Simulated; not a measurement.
Results of a calculation; reference values are marked as such.
All-electron atom: Rn76+ in [He] 2s2 2p5.75 3p0.25 (fractional occupations, a model configuration). Code: a radial shooting solver on a logarithmic mesh with Libxc functionals. Model: Dirac Kohn-Sham, OLYP, spin-unpolarised, spherical densities, finite nucleus; open shells fill j = l - 1/2 first; Fermi nuclear charge, rms radius 5.6915 fm.

Normalised radial functions P(r) = r R(r) (large component), r in bohr:

r	2p1/2	3p3/2
0.001237	0.1689	0.0159
0.001535	0.2098	0.0236
0.00189	0.2599	0.0345
0.002346	0.3265	0.0510
0.002911	0.4127	0.0750
0.003613	0.5242	0.1096
0.004485	0.6685	0.1590
0.005521	0.8466	0.2254
0.006853	1.0814	0.3201
0.008505	1.3762	0.4480
0.01056	1.7379	0.6153
0.0131	2.1666	0.8255
0.01613	2.6320	1.0646
0.02002	3.1404	1.3342
0.02484	3.6204	1.5874
0.03083	3.9910	1.7580
0.03796	4.1531	1.7565
0.04712	4.0327	1.4795
0.05848	3.5777	0.8432
0.07258	2.8349	-0.1416
0.09007	1.9509	-1.3087
0.1109	1.1539	-2.2999
0.1376	0.5409	-2.8279
0.1708	0.1939	-2.6422
0.212	0.0497	-1.8907
0.2631	0.0084	-1.0079
0.324	0.0009	-0.3990
0.4021	0.0001	-0.1031
0.499	0.0000	-0.0158

2p1/2: eigenvalue -24527 eV, 0 radial nodes, <r> = 0.0501 bohr, 90 % of the charge inside 0.0840 bohr. 3p3/2 (empty): eigenvalue -9417.8 eV, 1 radial node at r = 0.0706 bohr, <r> = 0.152 bohr, 90 % of the charge inside 0.225 bohr.

The calculation behind this took 0.08 s of wall time on one thread of Arm Neoverse N1. The host was shared, so the time is rough.
